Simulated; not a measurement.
Results of a calculation; reference values are marked as such.
Exchange energies: the exact (Fock) value of the Kohn-Sham orbitals and density-functional approximations, as 100 (|E| - |E exact|)/|E exact|, negative where the magnitude is too small. Species: Rb [Kr] 5s1; Al+ [Ne] 3s2. Level of theory: non-relativistic Kohn-Sham, exchange-only LDA, spin-polarised, spherical densities, point nucleus (a radial shooting solver on a logarithmic mesh with Libxc functionals). Every spin shell is full or empty, so the densities are truly spherical. Functionals are evaluated on that one density, not self-consistently.

functional,Rb,Al+
exact (hartree),-97.6816,-17.7885
LDA,-5.46,-8.39
B88,+0.07,+0.14
PBEsol,-2.49,-3.55
revPBE,-0.22,+0.08
RPBE,-0.16,+0.26
PW86,+0.03,+0.78
AM05,-5.03,-7.24
G96,+0.34,+0.18
APBE,+0.43,+0.82
TPSS,-0.11,+0.40
revTPSS,-0.81,-0.24

Time and hardware: of two timed runs behind this, the shorter took 0.16 s of wall time and the longer 0.28 s, on one thread (processor not recorded).
